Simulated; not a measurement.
Start from `CBSCF` and change one atom or group to get `CBSCN`.

PBE0-D4/def2-TZVP geometries, multiplicity 1. Each molecule was computed in one conformer, which needn't be the lowest.

| property | `CBSCF` |
| --- | --- |
| HOMO energy (B3LYP/def2-TZVPP) / eV | -7.88 |
| size of the dipole moment (B3LYP/def2-TZVPP) / D | 1.54 |
| HOMO–LUMO gap (B3LYP/def2-TZVPP) / eV | 6.76 |
| LUMO energy (PBE/def2-TZVPP) / eV | -1.87 |
| HOMO energy (PBE/def2-TZVPP) / eV | -6.96 |
| size of the dipole moment (PBE/def2-TZVPP) / D | 1.40 |

(1) What does the change do to each property? (Estimate.)

Results:

(1) The calculation gave: 
```csv
property,`CBSCN`,shift
HOMO energy (B3LYP/def2-TZVPP) / eV,-6.81,1.07
size of the dipole moment (B3LYP/def2-TZVPP) / D,0.61,-0.93
HOMO–LUMO gap (B3LYP/def2-TZVPP) / eV,5.91,-0.85
LUMO energy (PBE/def2-TZVPP) / eV,-1.63,0.24
HOMO energy (PBE/def2-TZVPP) / eV,-5.73,1.23
size of the dipole moment (PBE/def2-TZVPP) / D,0.65,-0.75
```

With PBE0 the HOMO rises by 1.09 eV and the LUMO rises by 0.22 eV, so the gap narrows by about 0.87 eV. PBE moves the HOMO by 1.23 eV and ωB97M-V by 1.04 eV. Dipoles are sizes alone; their direction can turn.

B3LYP here is the variant with VWN-RPA as its local correlation; programs differ in this.

Positive LUMOs are unbound, so they and the gaps depend on the basis.

Wall times of runs on species here (11 to 13 atoms): PBE0-D4/def2-TZVPP single point (2 runs), 2.5 to 2.8 s each; wB97M-V/def2-TZVPP single point (2 runs), 9.5 to 11 s each; PBE0-D4/def2-TZVP relaxation (2 runs), 39 to 41 s each. They ran on 4 threads of Arm Neoverse V1 or Arm Neoverse V2. The hosts were shared with other jobs. The program was a development build.
